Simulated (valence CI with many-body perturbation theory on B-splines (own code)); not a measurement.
Valence orbitals of Mc LXXV

Level of theory: relativistic CI+MBPT: five valence electrons over a frozen Dirac-Fock core [Kr], a basis of 7 s, 7 p, 8 d, 6 f, 4 g, 1 h functions for each j, with the one-electron correlation potential Σ1, the two-electron term Σ2, the three-electron term Σ3, Breit, model QED; selected CI, second order for the rest, scaled by the run's own slope (own B-spline code, finite nucleus).

The last digits are not significant, and no measured levels were compared; by estimate large intervals hold to a few tenths of a per cent, small ones and those within an open d or f shell to about a per cent. Excitations out of the core, of the other parity, are not computed and may begin above about 266 eV (a cautious bound); beyond it only levels of the ground parity were kept, without lifetimes. The start configuration was taken from a lighter ion of the sequence.

These are the spectroscopic orbitals of the CI (the correlating ones are not listed), shaped by the core and the other valence electrons. h is the expectation value of the core's Dirac-Fock operator, without the valence repulsion; Σ1 is computed up to l = 3 at one energy for each symmetry, that of its lowest orbital but kept below the first core excitation, so for empty shells it is not the orbital's own correlation shift; Breit and QED include the response of the core.

```csv
Orbital,h (hartree),Σ1 (cm⁻¹),Breit (cm⁻¹),QED (cm⁻¹),⟨r⟩ (bohr)
5s1/2,-171.29,-14588,42054,27724,0.3553
6s1/2,-112.3,-5854,21909,14913,0.5423
7s1/2,-79.319,-3077,12640,8861,0.7700
5p1/2,-167.1,-16067,63615,6879,0.3526
6p1/2,-110.01,-6644,34001,3751,0.5420
7p1/2,-77.937,-3531,19406,2245,0.7721
5p3/2,-148.79,-10527,25248,6939,0.3993
6p3/2,-100.1,-4767,14159,3942,0.5977
7p3/2,-71.967,-2648,10328,2418,0.8379
4d3/2,-233.47,-27465,56699,-2472,0.2222
5d3/2,-142.67,-13517,25624,-748,0.3887
6d3/2,-96.709,-6383,14118,-359,0.5941
4d5/2,-226.52,-24594,36156,323,0.2308
5d5/2,-139.39,-13020,16846,469,0.3990
6d5/2,-94.881,-6066,9458,303,0.6065
4f5/2,-212.76,-51015,24329,-3853,0.2047
5f5/2,-133.25,-13359,10735,-1521,0.3791
4f7/2,-210.49,-39780,11168,-2287,0.2085
5f7/2,-132.14,-12115,5010,-808,0.3833
5g7/2,-127.51,,1079,-790,0.3471
5g9/2,-127.04,,-640,-452,0.3494
```

Among the shells of the start configuration 4d5, Σ1 is largest in size for 4d3/2, where it is 0.054 % of h.

Lowest root of each symmetry, sizes in configuration state functions:

```
   J  Parity  Roots  Reference  Variational  Second order  Change by selected CI (cm⁻¹)  Change by second order (cm⁻¹)
 1/2    even      4         77        20452        182217                        -13327                            -21
 3/2    even      7        141        26303        359022                        -11619                            -51
 5/2    even     10        183        27214        485075                        -11850                           -109
 7/2    even      7        192        24865        536486                        -11306                           -181
 9/2    even      5        181        25156        450197                        -11990                           -180
11/2    even      3        150        25655        400767                        -11419                            -59
13/2    even      1        112        19272        323830                        -11107                            -27
 1/2     odd      1         27        21082        187178                        -20840                            -33
 3/2     odd      2         48        28070        357825                        -18859                            -47
 5/2     odd      3         61        27669        481415                        -22279                            -35
 7/2     odd      4         63        29168        597880                        -24732                           -101
 9/2     odd      2         54        27310        531563                        -21792                           -109
11/2     odd      2         42        27771        472526                        -20637                            -68
13/2     odd      2         28        30399        349784                        -20281                            -99
```

The run behind this took 2.5 min (wall time) on one thread of Intel Xeon at 2.3 GHz. The host was shared with other jobs, which can slow a run.
